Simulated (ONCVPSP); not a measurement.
At: ONCV pseudisation with LDA (Perdew-Zunger), scalar-relativistic reference atom.

The input file (ONCVPSP 4.0.1):

```
# ATOM AND REFERENCE CONFIGURATION
# atsym  z   nc   nv     iexc    psfile
  At 85.00   10    5        3      upf
#
#   n    l    f
    1    0    2.00
    2    0    2.00
    2    1    6.00
    3    0    2.00
    3    1    6.00
    3    2   10.00
    4    0    2.00
    4    1    6.00
    4    2   10.00
    4    3   14.00
    5    0    2.00
    5    1    6.00
    5    2   10.00
    6    0    1.00
    6    1    6.00
#
# PSEUDOPOTENTIAL AND OPTIMIZATION
# lmax
    3
#
#   l,   rc,      ep,       ncon, nbas, qcut
    0    1.45    0.00    5    8    8.90
    1    1.25    0.00    4    7   11.00
    2    1.75    0.00    4    9    7.90
    3    1.85    0.23    3    7    6.50
#
# LOCAL POTENTIAL
# lloc, lpopt,  rc(5),   dvloc0
    4    1    1.05    2.00
#
# VANDERBILT-KLEINMAN-BYLANDER PROJECTORs
# l, nproj, debl
    0    2    0.90
    1    2    1.20
    2    2    3.60
    3    2    1.60
#
# MODEL CORE CHARGE
# icmod, fcfact, rcfact
    0    0.00    0.00
#
# LOG DERIVATIVE ANALYSIS
# epsh1, epsh2, depsh
   -8.00    5.00    0.04
#
# OUTPUT GRID
# rlmax, drl
    6.00    0.01
#
# TEST CONFIGURATIONS
# ncnf
    4
# nvcnf
#   n    l    f
    5
    5    0    2.00
    5    1    6.00
    5    2   10.00
    6    0    2.00
    6    1    5.00
#
    5
    5    0    2.00
    5    1    6.00
    5    2   10.00
    6    0    2.00
    6    1    4.00
#
    5
    5    0    2.00
    5    1    6.00
    5    2   10.00
    6    0    2.00
    6    1    3.00
#
    5
    5    0    2.00
    5    1    6.00
    5    2   10.00
    6    0    1.00
    6    1    5.00
#
```

Command:

```bash
oncvpsp.x < At.dat > At.out
```

The program printed (shortened: citation, most of the input echo, consistency checks and plot data are left out):

```
ONCVPSP  (Optimized Norm-Conservinng Vanderbilt PSeudopotential)
scalar-relativistic version 4.0.1

#   n    l    f        energy (Ha)
    1    0    2.00    -3.5232567E+03
    2    0    2.00    -6.3882594E+02
    2    1    6.00    -5.4336211E+02
    3    0    2.00    -1.5590096E+02
    3    1    6.00    -1.2883078E+02
    3    2   10.00    -1.0248942E+02
    4    0    2.00    -3.6737503E+01
    4    1    6.00    -2.7873271E+01
    4    2   10.00    -1.8015870E+01
    4    3   14.00    -7.2237376E+00
    5    0    2.00    -6.9237485E+00
    5    1    6.00    -4.3567621E+00
    5    2   10.00    -1.5167725E+00
    6    0    1.00    -7.5773315E-01
    6    1    6.00    -2.7426881E-01

Reference configufation results
  iterations    23
  all-electron total energy (Ha)   -2.28554899D+04

Begin loop to  construct optimized pseudo wave functions
and semi-local pseudopoentials for all angular momenta

Calculating optimized projector #   1

 for l=   0

    Fraction of norm inside rc  0.987144
    Optimizing pswf for qcut=   8.89 a_B^-1,  ecut=  39.55 Ha
    Residual kinetic energy error=  8.91D-05 Ha

    Energy error per electron        Cutoff
         Ha          eV             Ha
         0.01000     0.27211       27.30
         0.00100     0.02721       33.50
         0.00010     0.00272       39.70
         0.00001     0.00027       80.35

Calculating optimized projector #   2

 for l=   0

    Fraction of norm inside rc  0.211372
    Optimizing pswf for qcut=   8.89 a_B^-1,  ecut=  39.55 Ha
    Residual kinetic energy error=  1.63D-04 Ha

    Energy error per electron        Cutoff
         Ha          eV             Ha
         0.01000     0.27211       26.90
         0.00100     0.02721       34.34
         0.00010     0.00272       43.65
         0.00001     0.00027       92.55

Calculating optimized projector #   1

 for l=   1

    Fraction of norm inside rc  0.885320
    Optimizing pswf for qcut=  11.00 a_B^-1,  ecut=  60.47 Ha
    Residual kinetic energy error=  4.75D-06 Ha

    Energy error per electron        Cutoff
         Ha          eV             Ha
         0.01000     0.27211       35.57
         0.00100     0.02721       45.53
         0.00010     0.00272       52.46
         0.00001     0.00027       58.50

Calculating optimized projector #   2

 for l=   1

    Fraction of norm inside rc  0.048993
    Optimizing pswf for qcut=  11.00 a_B^-1,  ecut=  60.47 Ha
    Residual kinetic energy error=  4.96D-06 Ha

    Energy error per electron        Cutoff
         Ha          eV             Ha
         0.01000     0.27211       26.01
         0.00100     0.02721       41.88
         0.00010     0.00272       51.20
         0.00001     0.00027       58.36

   Wellstate for l =  2  n =  7
     eigenvalue =   2.0832
     asymptotic potential =   2.5832
     half-point radius =  3.4164

Calculating optimized projector #   1

 for l=   2

    Fraction of norm inside rc  0.924000
    Optimizing pswf for qcut=   7.89 a_B^-1,  ecut=  31.13 Ha
    Residual kinetic energy error=  2.55D-05 Ha

    Energy error per electron        Cutoff
         Ha          eV             Ha
         0.01000     0.27211       21.53
         0.00100     0.02721       25.66
         0.00010     0.00272       29.28
         0.00001     0.00027       49.43

Calculating optimized projector #   2

 for l=   2

    Fraction of norm inside rc  0.128815
    Optimizing pswf for qcut=   7.89 a_B^-1,  ecut=  31.13 Ha
    Residual kinetic energy error=  5.01D-05 Ha

    Energy error per electron        Cutoff
         Ha          eV             Ha
         0.01000     0.27211       21.10
         0.00100     0.02721       25.95
         0.00010     0.00272       30.09
         0.00001     0.00027       47.31

   Wellstate for l =  3  n =  5
     eigenvalue =   0.2300
     asymptotic potential =   0.7300
     half-point radius = 11.3437

   Wellstate for l =  3  n =  6
     eigenvalue =   1.8300
     asymptotic potential =   2.3300
     half-point radius =  3.2364

Calculating optimized projector #   1

 for l=   3

    Fraction of norm inside rc  0.013614
    Optimizing pswf for qcut=   6.51 a_B^-1,  ecut=  21.18 Ha
    Residual kinetic energy error=  8.45D-06 Ha

    Energy error per electron        Cutoff
         Ha          eV             Ha
         0.01000     0.27211        6.27
         0.00100     0.02721       12.64
         0.00010     0.00272       17.13
         0.00001     0.00027       20.91

Calculating optimized projector #   2

 for l=   3

    Fraction of norm inside rc  0.305538
    Optimizing pswf for qcut=   6.51 a_B^-1,  ecut=  21.18 Ha
    Residual kinetic energy error=  3.11D-03 Ha

    Energy error per electron        Cutoff
         Ha          eV             Ha
         0.01000     0.27211       19.13
         0.00100     0.02721       24.24
         0.00010     0.00272       64.28
         0.00001     0.00027       81.22

Construct Vanderbilt / Kleinmman-Bylander projectors

B matrix Hermiticity error, ll=   0
   1   2    2.0671E-03

  Orthonormal projector coefficients  1.4718E+01  1.9824E+00

B matrix Hermiticity error, ll=   1
   1   2    9.1127E-04

  Orthonormal projector coefficients  1.1737E+01  1.4672E+00

B matrix Hermiticity error, ll=   2
   1   2   -6.3043E-04

  Orthonormal projector coefficients -3.2959E+00  3.2148E+00

B matrix Hermiticity error, ll=   3
   1   2    3.3409E-05

  Orthonormal projector coefficients  1.3684E+01 -3.3051E+00

Pseudoatom total energy -262.149001

Diagnostic tests using Vanderbilt-Kleinman-Bylander pseudopotentials
  1 or more projectors used as specified by nproj input data

   l    rcore       rmatch      e in        delta e   norm test  slope test

   0   1.4553219   1.4995086  -6.9237485   0.0000221   1.0003867   1.0003416
   0   1.4553219   1.4995086  -0.7577331   0.0000089   1.0000910   1.0000508

   1   1.2531687   1.2912176  -4.3567621   0.0000031   1.0003120   1.0003335
   1   1.2531687   1.2912176  -0.2742688   0.0000289   1.0001494   1.0001182

   2   1.7518481   1.8050380  -1.5167725  -0.0000264   1.0002264   1.0002290
   2   1.7518481   1.8050380   2.0832275   0.0000304   1.0001829   1.0001829

   3   1.8598429   1.9163118   0.2300000  -0.0001544   1.0000378   1.0000378
   3   1.8598429   1.9163118   1.8300000  -0.0000044   1.0002192   1.0002192

 Testing for bound ghosts
   n   l    E NL Schr. Eq   E Basis Diag.   E Cutoff

   1   0       -6.923726       -6.923725    125.65
   2   0       -0.757724       -0.748989    125.65

   2   1       -4.356759       -4.356756    142.61
   3   1       -0.274240       -0.143580    142.61

   3   2       -1.516799       -1.516795    145.05

 Testing for highly-localized positive-energy ghosts
       l    <radius>/rc     E Basis Diag.   E Cutoff

       0        0.984792       13.682256    125.65  WARNING - GHOST(+)

       3        0.741980       25.526190     84.82  WARNING - GHOST(+)

Test configuration 0

   n   l     f        eae           eps        diff
   1   0  2.0000-3523.25674227
   2   0  2.0000 -638.82593806
   2   1  6.0000 -543.36211213
   3   0  2.0000 -155.90096269
   3   1  6.0000 -128.83077755
   3   2 10.0000 -102.48941723
   4   0  2.0000  -36.73750320
   4   1  6.0000  -27.87327093
   4   2 10.0000  -18.01587003
   4   3 14.0000   -7.22373764
   5   0  2.0000   -6.92374846   -6.92372634    2.21D-05
   5   1  6.0000   -4.35676212   -4.35675903    3.09D-06
   5   2 10.0000   -1.51677250   -1.51679892   -2.64D-05
   6   0  1.0000   -0.75773315   -0.75772423    8.92D-06
   6   1  6.0000   -0.27426881   -0.27423990    2.89D-05

    Total energies and differences
      AE_ref= -2.28554899D+04  AE_tst= -2.28554899D+04  dif=  0.00D+00
      PS_ref= -2.62149001D+02  PS_tst= -2.62149001D+02  dif= -3.98D-13
      PSP excitation error=  3.98D-13

Test configuration 1

   n   l     f        eae           eps        diff
   1   0  2.0000-3523.19322160
   2   0  2.0000 -638.76334912
   2   1  6.0000 -543.29970574
   3   0  2.0000 -155.83782886
   3   1  6.0000 -128.76767839
   3   2 10.0000 -102.42638878
   4   0  2.0000  -36.67433456
   4   1  6.0000  -27.81016782
   4   2 10.0000  -17.95285017
   4   3 14.0000   -7.16076145
   5   0  2.0000   -6.86222003   -6.86085598    1.36D-03
   5   1  6.0000   -4.29615704   -4.29566436    4.93D-04
   5   2 10.0000   -1.46021019   -1.46029235   -8.22D-05
   6   0  2.0000   -0.72260776   -0.72249491    1.13D-04
   6   1  5.0000   -0.25188985   -0.25185487    3.50D-05

    Total energies and differences
      AE_ref= -2.28554899D+04  AE_tst= -2.28559670D+04  dif= -4.77D-01
      PS_ref= -2.62149001D+02  PS_tst= -2.62626124D+02  dif= -4.77D-01
      PSP excitation error=  4.12D-05

Test configuration 2

   n   l     f        eae           eps        diff
   1   0  2.0000-3523.52804257
   2   0  2.0000 -639.09708570
   2   1  6.0000 -543.63353581
   3   0  2.0000 -156.17116403
   3   1  6.0000 -129.10102029
   3   2 10.0000 -102.75970745
   4   0  2.0000  -37.00735917
   4   1  6.0000  -28.14315286
   4   2 10.0000  -18.28578227
   4   3 14.0000   -7.49363956
   5   0  2.0000   -7.19413890   -7.19297185    1.17D-03
   5   1  6.0000   -4.62771865   -4.62729260    4.26D-04
   5   2 10.0000   -1.79013056   -1.79018932   -5.88D-05
   6   0  2.0000   -1.03575188   -1.03562920    1.23D-04
   6   1  4.0000   -0.54015678   -0.54010034    5.64D-05

    Total energies and differences
      AE_ref= -2.28554899D+04  AE_tst= -2.28555741D+04  dif= -8.41D-02
      PS_ref= -2.62149001D+02  PS_tst= -2.62233042D+02  dif= -8.40D-02
      PSP excitation error= -1.06D-04

Test configuration 3

   n   l     f        eae           eps        diff
   1   0  2.0000-3523.90798984
   2   0  2.0000 -639.47507705
   2   1  6.0000 -544.01168931
   3   0  2.0000 -156.54837397
   3   1  6.0000 -129.47823979
   3   2 10.0000 -103.13689698
   4   0  2.0000  -37.38393222
   4   1  6.0000  -28.51964292
   4   2 10.0000  -18.66216836
   4   3 14.0000   -7.86991801
   5   0  2.0000   -7.56846111   -7.56771319    7.48D-04
   5   1  6.0000   -5.00129000   -5.00101610    2.74D-04
   5   2 10.0000   -2.16071804   -2.16074277   -2.47D-05
   6   0  2.0000   -1.38174682   -1.38163624    1.11D-04
   6   1  3.0000   -0.85861051   -0.85853842    7.21D-05

    Total energies and differences
      AE_ref= -2.28554899D+04  AE_tst= -2.28548772D+04  dif=  6.13D-01
      PS_ref= -2.62149001D+02  PS_tst= -2.61535917D+02  dif=  6.13D-01
      PSP excitation error= -3.93D-04

Test configuration 4

   n   l     f        eae           eps        diff
   1   0  2.0000-3523.59380193
   2   0  2.0000 -639.16189523
   2   1  6.0000 -543.69815538
   3   0  2.0000 -156.23652802
   3   1  6.0000 -129.16634809
   3   2 10.0000 -102.82496476
   4   0  2.0000  -37.07274843
   4   1  6.0000  -28.20847286
   4   2 10.0000  -18.35101534
   4   3 14.0000   -7.55882571
   5   0  2.0000   -7.25778896   -7.25802621   -2.37D-04
   5   1  6.0000   -4.69039568   -4.69049160   -9.59D-05
   5   2 10.0000   -1.84865281   -1.84866746   -1.46D-05
   6   0  1.0000   -1.07292961   -1.07293296   -3.35D-06
   6   1  5.0000   -0.56588958   -0.56585372    3.59D-05

    Total energies and differences
      AE_ref= -2.28554899D+04  AE_tst= -2.28550728D+04  dif=  4.17D-01
      PS_ref= -2.62149001D+02  PS_tst= -2.61731701D+02  dif=  4.17D-01
      PSP excitation error= -1.65D-04
```

The run took about 4 s on one core of a shared server CPU.
